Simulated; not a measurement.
Reactions of AlH₆PSi (`[SiH3][AlH][PH2]`).

Computed with an electronic-structure code on PBE0-D4/def2-TZVP structures; ΔE is electronic, products minus reactants. CCSD(T)/CBS is the MP2 limit (def2-TZVPP, def2-QZVPP) plus CCSD(T) − MP2 in def2-TZVPP, frozen cores. This one scheme is used for every species. Functionals use def2-TZVPP. For Ge, Se outer-core shells are correlated without core-valence functions, which leaves a few kJ/mol of doubt a bond. Scalar relativity is left out up to krypton. One conformer a species, not always the lowest.

| reaction | CCSD(T)/CBS(def2) (kJ/mol) |
| --- | --- |
| `[SiH3][AlH][PH2]` + NH₃ → `[NH2][AlH][SiH3]` + PH₃ | ? |
| `[SiH3][AlH][PH2]` + `C=N[SiH2]NC` → `C=N[SiH2][AlH][SiH3]` + `CNP` | 137 |
| `[SiH3][AlH][PH2]` + H₂O → `[OH][AlH][SiH3]` + PH₃ | -86 |
| `[SiH3][AlH][PH2]` + H₂ → `[AlH2][SiH3]` + PH₃ | 38 |
| `[SiH3][AlH][PH2]` + `C1N[SiH2]1` → `PN1C[SiH2]1` + `[AlH2][SiH3]` | 62 |
| `[SiH3][AlH][PH2]` + `N[SiH3]` → `[SiH3]NP` + `[AlH2][SiH3]` | ? |
| `[SiH3][AlH][PH2]` + CH₃NH₂ → `CNP` + `[AlH2][SiH3]` | 81 |
| `[SiH3][AlH][PH2]` + `[OH][GeH2][CH2][SiH3]` → `[SiH3][CH2][GeH2][PH2]` + `[OH][AlH][SiH3]` | -89 |
| `[SiH3][AlH][PH2]` + `[SeH][SiH2][SeH]` → `P[Se][SiH2][SeH]` + `[AlH2][SiH3]` | ? |
| `[SiH3][AlH][PH2]` + CH₃SH → `CSP` + `[AlH2][SiH3]` | 48 |

(1) Fill in the missing values. (Best estimate.)

Largest T1 diagnostic: 0.014, for `[SiH3][AlH][PH2]`.

## Answers

(1) The program gave: `[SiH3][AlH][PH2]` + NH₃ → `[NH2][AlH][SiH3]` + PH₃: -47.4 kJ/mol; `[SiH3][AlH][PH2]` + `N[SiH3]` → `[SiH3]NP` + `[AlH2][SiH3]`: +73.5 kJ/mol; `[SiH3][AlH][PH2]` + `[SeH][SiH2][SeH]` → `P[Se][SiH2][SeH]` + `[AlH2][SiH3]`: +38.4 kJ/mol.

Wall-clock times of runs on species here (2 to 13 atoms): PBE0-D4/def2-TZVPP single point (22 runs), 0.05 to 19 s each; MP2/def2-QZVPP single point (15 runs), 4.9 to 74 s each; PBE0-D4/def2-TZVP relaxation (22 runs), 0.15 s to 4 min each; PBE0-D4/def2-TZVP vibrational analysis (19 runs), 0.15 s to 7.7 min each. They ran on 2 to 4 threads of various AMD EPYC, Arm Neoverse and Intel Xeon processors (where recorded). Some hosts were shared, and the program was a development build.
